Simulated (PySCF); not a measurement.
Input for PySCF:
```python
from pyscf import gto, scf, mp

mol = gto.Mole()
mol.atom = '''
    C    -0.17354329    1.24415491   -0.15933187
    C     1.06367530    0.54031798    0.42435446
    C     0.81255235   -0.91608096    0.05424793
    O    -0.53703760   -1.07661452   -0.15989436
    C    -1.20717736    0.12496501   -0.17174122
    H    -0.48637784    2.10354056    0.42796667
    H     0.01051107    1.58739492   -1.18036552
    H     1.99710065    0.92504830    0.02182691
    H     1.10209841    0.64308487    1.51162721
    H     1.14579578   -1.66731876    0.79117889
    H     1.34548015   -1.21940674   -0.87276493
    H    -1.87761105    0.15262882    0.71433145
    H    -1.91373835    0.12780251   -1.01982151
'''
mol.basis = 'pc-1'
mol.charge = 1
mol.spin = 1
mol.verbose = 4
mol.build()

mf = scf.UHF(mol)
mf.kernel()

pt = mp.MP2(mf, frozen=5)
pt.kernel()
print('E(MP2) = %.10f' % pt.e_tot)
```

Problem. What is the computed MP2 correlation energy (MP2/pc-1 in PySCF)?

Solution. -0.7022 Eh

Problem. What number of basis functions does MP2/pc-1 give?

Solution. 110

Problem. Predict the SCF-reference <S^2> from MP2/pc-1.

Solution. 0.765

Problem. What is the computed total energy (MP2/pc-1)?

Solution. -231.2984 Eh

Problem. Give the nuclear repulsion energy at the level MP2/pc-1.

Solution. 192.2811 Eh

Problem. Predict the SCF-reference HOMO energy from MP2/pc-1.

Solution. -18.25 eV

These values belong to the state on which the SCF converged, which isn't shown to be the lowest.
